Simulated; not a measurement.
All-electron atom: the actinium ion Ac+ in [Xe] 4f14 5d10 6p6 7s2 6d2 (not the ground configuration). Method: scalar-relativistic Kohn-Sham, exchange-only LDA, spin-polarised, spherical densities, finite nucleus; open shells are filled with parallel spins first (spin-orbit coupling, left out, can overturn this in heavy ions); Fermi nuclear charge, rms radius 5.6697 fm; computed with a radial shooting solver on a logarithmic mesh with Libxc functionals.

Normalised radial functions P(r) = r R(r), r in bohr:

```
   r/bohr * 5d up, o 6p down, + 7s down (the largest magnitude, 1.18, reaches the edge; | marks zero, & curves that meet)
 0.001997                             &+
  0.00275                             &+
 0.003756                             &+
 0.005173                             *&
 0.007067                             *&
 0.009733                             *&
   0.0134                             & o
  0.01831                             +* o
  0.02522                            +| * o
  0.03445                           + |  *o
  0.04744                            +| o   *
  0.06481                             &        *
  0.08925                         o   | +       *
   0.1219                        o    | +     *
   0.1679                            &+
   0.2312                 *        +  |     o
   0.3159               *           + |      o
   0.4351                           & | +
   0.5944                   o         |    +           *
   0.8185                       o     +                          *
    1.118                      +      |       o             *
     1.54                        +    |          *       o
    2.104                             |  * +           o
    2.897                             *        o   +
     3.99                             * o          +
    5.451                             &      +
    7.506                             & +
    10.25                             &
```

5d up: eigenvalue -94.055 eV, 2 radial nodes at r = 0.163, 0.452 bohr, <r> = 0.956 bohr, 90 % of the charge inside 1.39 bohr. 6p down: eigenvalue -29.890 eV, 4 radial nodes at r = 0.0622, 0.177, 0.411, 0.945 bohr, <r> = 1.87 bohr, 90 % of the charge inside 2.68 bohr. 7s down: eigenvalue -9.026 eV, 6 radial nodes at r = 0.0163, 0.0666, 0.171, 0.377, 0.807, 1.83 bohr, <r> = 3.79 bohr, 90 % of the charge inside 5.44 bohr.

The run behind this needed 0.38 s of wall time on one thread (processor not recorded).
